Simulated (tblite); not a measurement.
Species: C4H10OSi2.
SMILES with atom numbers: `[OH:1][CH2:2][CH2:3][C:4]1=[CH:5][SiH2:6][SiH2:7]1` (hydrogens: H8 on O1; H9, H10 on C2; H11, H12 on C3; H13 on C5; H14, H15 on Si6; H16, H17 on Si7)

Cartesian coordinates in Å at the GFN2-xTB level; atoms count from 1:
```xyz
17
C4H10OSi2 angstrom
O     -2.291   -0.943    0.756
C     -2.101    0.426    0.506
C     -1.118    0.676   -0.648
C      0.231    0.186   -0.240
C      0.745   -1.024   -0.523
Si     2.417   -1.082    0.372
Si     1.531    1.018    0.885
H     -1.422   -1.368    0.755
H     -3.088    0.828    0.266
H     -1.726    0.931    1.411
H     -1.476    0.146   -1.535
H     -1.091    1.746   -0.860
H      0.253   -1.754   -1.155
H      3.569   -1.254   -0.521
H      2.498   -2.148    1.380
H      2.037    2.269    0.305
H      1.024    1.360    2.221
```

Calculated harmonic vibrations of the isolated species, GFN2-xTB (tblite), most abundant isotopes, no scaling. This tight-binding method is rough: wavenumbers can miss measured ones by several per cent, in bad cases by 10 to 20. Modes of hydrogen on silicon can be 10 to 20 % off. One conformer, not necessarily the lowest.

Harmonic wavenumbers (cm⁻¹): 38.1, 76.2, 140.6, 185.9, 280.7, 318.7, 345.4, 377.7, 395.8, 406.6, 426.0, 473.6, 501.9, 533.1, 583.0, 606.5, 656.9, 768.0, 808.0, 820.1, 843.5, 906.4, 924.3, 1032.0, 1079.0, 1115.5, 1154.8, 1161.8, 1243.8, 1294.2, 1308.9, 1348.5, 1466.0, 1481.0, 1588.2, 2168.1, 2186.0, 2198.7, 2205.0, 2854.9, 2955.3, 2973.6, 2979.8, 3017.6, 3473.4.

A = 3061, B = 1091, C = 945.1 MHz; mass 130.027 u (most abundant isotopes); point group C1, symmetry number 1.

Question: Zero-point energy?

Answer: Half the sum of the wavenumbers: 26852 cm⁻¹ = 76.77 kcal/mol.

Question: What is S at 298.15 K and 1 bar for an ideal gas of classical rigid rotors and harmonic oscillators?

Answer: Translation 40.53, rotation 29.01, vibration 27.04: S = 96.6 cal/(mol K).

Question: And Cp and H(298.15 K) − H(0)?

Answer: Cp = 38.92 cal/(mol K), of which vibrations give 30.97 (their classical limit is 45 R = 89.4); H(298.15 K) − H(0) = 6.79 kcal/mol without the zero-point energy, 4.42 from vibrations.

Question: How do the functions run with temperature in this model?

Answer: 
```tsv
T (K)	S (cal/(mol K))	Cp (cal/(mol K))	H − H(0) (kcal/mol)	G − H(0) (kcal/mol)	ln q(vib)
100	68.0	16.8	1.20	-5.60	1.53
200	83.2	28.5	3.47	-13.17	3.75
300	96.8	39.1	6.86	-22.19	6.20
500	120.8	55.1	16.39	-44.02	11.24
800	150.2	69.8	35.34	-84.85	18.43
1000	166.5	76.1	49.97	-116.56	22.82
```

q(vib) and H(0) count from the zero-point level.

Question: Blend soft modes into free rotors: weight 1/[1 + (100 cm⁻¹/ν̃)⁴] for the oscillator and the rest for a rotor with moment μB/(μ + B), μ = h/(8π²ν), B = 10⁻⁴⁴ kg m². What vibrational entropy results?

Answer: 24.85 cal/(mol K) in place of 27.04, which changes −T·S at 298.15 K by +0.65 kcal/mol.

Question: Which modes carry the vibrational entropy at 298.15 K?

Answer: 38.1 cm⁻¹: 5.36; 76.2 cm⁻¹: 3.99; 140.6 cm⁻¹: 2.80; 185.9 cm⁻¹: 2.27; 280.7 cm⁻¹: 1.53; 318.7 cm⁻¹: 1.32 cal/(mol K); the other 39 give 9.79 together.

Question: What must be added to the electronic energy to get the Gibbs energy at 298.15 K and 1 bar?

Answer: ZPE + [H(298.15 K) − H(0)] − T·S = 76.77 + 6.79 − 28.79 = 54.77 kcal/mol.

Hindered rotation and anharmonicity are outside this model. Other conformers, if any are populated, would add a mixing term that is left out. The structure is chiral; the term R ln 2 for an equal mix with its mirror image is left out.

Time: 1.1 s. Hardware: Arm Neoverse N1, one thread, on a shared host. This covers the Hessian and the dipole derivatives.
